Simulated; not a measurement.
Start from `[OH][Ga]([F])[CH2][SiH3]` and change one atom or group to get `[OH][Ga]([F])[Br]`.

PBE0-D4/def2-TZVP geometries, multiplicity 1. Each molecule was computed in one conformer, which needn't be the lowest.

Scalar relativity is left out up to krypton.

```json
{"property": "HOMO–LUMO gap (B3LYP/def2-TZVPP) / eV", "`[OH][Ga]([F])[CH2][SiH3]`": "7.43"}
{"property": "HOMO energy (PBE0/def2-TZVPP) / eV", "`[OH][Ga]([F])[CH2][SiH3]`": "-8.74"}
{"property": "HOMO–LUMO gap (ωB97M-V/def2-TZVPP) / eV", "`[OH][Ga]([F])[CH2][SiH3]`": "11.87"}
{"property": "size of the dipole moment (ωB97M-V/def2-TZVPP) / D", "`[OH][Ga]([F])[CH2][SiH3]`": "3.74"}
{"property": "LUMO energy (ωB97M-V/def2-TZVPP) / eV", "`[OH][Ga]([F])[CH2][SiH3]`": "0.92"}
{"property": "size of the dipole moment (B3LYP/def2-TZVPP) / D", "`[OH][Ga]([F])[CH2][SiH3]`": "3.77"}
```

Question: What does the change do to each property? (Estimate.)

Answer: the program gave:
| property | `[OH][Ga]([F])[Br]` | shift |
| --- | --- | --- |
| HOMO–LUMO gap (B3LYP/def2-TZVPP) / eV | 6.69 | -0.74 |
| HOMO energy (PBE0/def2-TZVPP) / eV | -9.07 | -0.33 |
| HOMO–LUMO gap (ωB97M-V/def2-TZVPP) / eV | 11.48 | -0.39 |
| size of the dipole moment (ωB97M-V/def2-TZVPP) / D | 2.31 | -1.43 |
| LUMO energy (ωB97M-V/def2-TZVPP) / eV | 0.16 | -0.76 |
| size of the dipole moment (B3LYP/def2-TZVPP) / D | 2.36 | -1.41 |

With PBE0 the HOMO falls by 0.33 eV and the LUMO falls by 0.99 eV, so the gap narrows by about 0.66 eV. PBE moves the HOMO by -0.35 eV and ωB97M-V by -0.36 eV. Dipoles are sizes alone; their direction can turn.

B3LYP here is the variant with VWN-RPA as its local correlation; programs differ in this.

Spin–orbit coupling is left out; it splits and shifts lone-pair levels of the heavy atoms by tenths of an eV.

Positive LUMOs are unbound, so they and the gaps depend on the basis.

Wall times of runs on species here (5 to 11 atoms): PBE0-D4/def2-TZVPP single point (2 runs), 3.9 to 7 s each on 2 to 4 threads; B97M-V/def2-TZVPP single point, 13 s on 2 threads; wB97M-V/def2-TZVPP single point (2 runs), 15 to 20 s each on 2 to 4 threads; PBE0-D4/def2-TZVP relaxation (2 runs), 52 to 94 s each on 2 to 4 threads; PBE0-D4/def2-TZVP vibrational analysis, 2.9 min on 2 threads. The processor was Arm Neoverse V2 (where recorded). Some hosts were shared, so the times are rough. The program was a development build.
